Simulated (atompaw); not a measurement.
## Mn (Z = 25): PAW (atompaw) pseudisation with PBE, scalar-relativistic reference atom.

Input for atompaw 4.2.0.5:

```
Mn 25
GGA-PBE scalarrelativistic loggrid 1500 logderivrange -8 5 326
4 4 3 0 0 0
4 1 0
3 2 5
0 0 0
c
c
v
v
c
v
v
v
2
2.25 2.05 2.15 1.30
n
n
y
-0.2
n
custom polynom vanderbiltortho besselshape
3 1 troulliermartins
0.90
2.25
0.95
1.45
2.25
2.25
PWSCFOUT
UPFDX 0.0125d0 UPFXMIN -7.d0 UPFZMESH 25.d0
END
```

Command:

```bash
atompaw < Mn.input > Mn.log
```

Output (summary file):

```
Completed calculations for Mn (AE)

 Exchange-correlation type: GGA, Perdew-Burke-Ernzerhof

 Radial integration grid is logarithmic
 r0 =   3.3078265E-04 h =   8.2695663E-03   n =      1500 rmax =   8.0000000E+01

 Scalar relativistic calculation

 AEatom converged in  43 iterations
   nz     =  25.00
   delta  =       6.909175137230E-16

 All Electron Orbital energies:
  n  l      occupancy      energy
  1  0      2.0000000E+00 -4.7256315E+02
  2  0      2.0000000E+00 -5.4679200E+01
  3  0      2.0000000E+00 -6.3120229E+00
  4  0      2.0000000E+00 -3.7537475E-01
  2  1      6.0000000E+00 -4.6318020E+01
  3  1      6.0000000E+00 -4.0125296E+00
  4  1      0.0000000E+00 -1.0071864E-01
  3  2      5.0000000E+00 -4.9766622E-01

 Total energy
   Total                    :    -2316.59157171055676

 ---
 Completed calculations for Mn (SC)

 Exchange-correlation type: GGA, Perdew-Burke-Ernzerhof

 Radial integration grid is logarithmic
 r0 =   3.3078265E-04 h =   8.2695663E-03   n =      1500 rmax =   8.0000000E+01

 Scalar relativistic calculation

 SCatom converged in   3 iterations
   nz     =  25.00
   delta  =       3.996858840247E-17

 Valence Electron Orbital energies:
  n  l      occupancy      energy
   3  0      2.0000000E+00 -6.3120229E+00
   4  0      2.0000000E+00 -3.7537475E-01
   3  1      6.0000000E+00 -4.0125296E+00
   4  1      0.0000000E+00 -1.0071864E-01
   3  2      5.0000000E+00 -4.9766622E-01

 Total energy
   Total                    :    -2316.59157169901891
   Valence                  :     -285.83397662719716

 PAW parameters:
       lmax =            2
         rc =    2.2652875454899202
        irc =         1069
   rc_shape =    2.0512547385661501
    rc_vloc =    2.1556167488576206
    rc_core =    1.3015197973007313
   Vloc: Norm-conserving Troullier-Martins with l= 3;e=   1.0000E+00
   Projector type: polynomial pseudization + Vanderbilt ortho.
   Bessel compensation charge shape zeroed at   2.0513E+00

 Number of basis functions     6
 No.   n  nodes  l      Energy         Cp coeff         Occ
  1    3    2    0   -0.6312023E+01 -0.7528053E+00  0.2000000E+01
  2    4    3    0   -0.3753747E+00  0.4256366E+01  0.2000000E+01
  3    3    1    1   -0.4012530E+01  0.8483658E+00  0.6000000E+01
  4    4    2    1   -0.1007186E+00  0.8024668E+02  0.0000000E+00
  5    3    0    2   -0.4976662E+00 -0.1252917E+03  0.5000000E+01
  6  999    1    2   -0.2000000E+00 -0.2109392E+00  0.0000000E+00

 Eigenvalues of overlap operator (in the basis of projectors):
    1        1.47300479E-02
    2        4.73766124E-01
    3        7.15002864E-01
    4        3.86798869E+02
    5        2.85836365E+03
    6        1.00073307E+04

 Orbital leakage outside PAW augmentation regions
   orb  is_core?  %out_of_sphere
   1 0    T           0.00
   2 0    T           0.00
   3 0    F           0.12
   4 0    F          74.18
   2 1    T           0.00
   3 1    F           0.43
   4 1    F          91.57
   3 2    F           8.66

 Summary of PAW energies
   Total valence energy     :   -285.83397666758555
   Smooth energy            :     25.23725328134190
   One center               :   -311.07122994892745
   Smooth kinetic           :     57.23088030116776
   Vloc energy              :    -19.58261737124990
   Smooth exch-corr         :    -16.01997364328812
   One-center xc            :    -87.82356786051152
```

The run took about 5.2 s on one core of a shared server CPU.
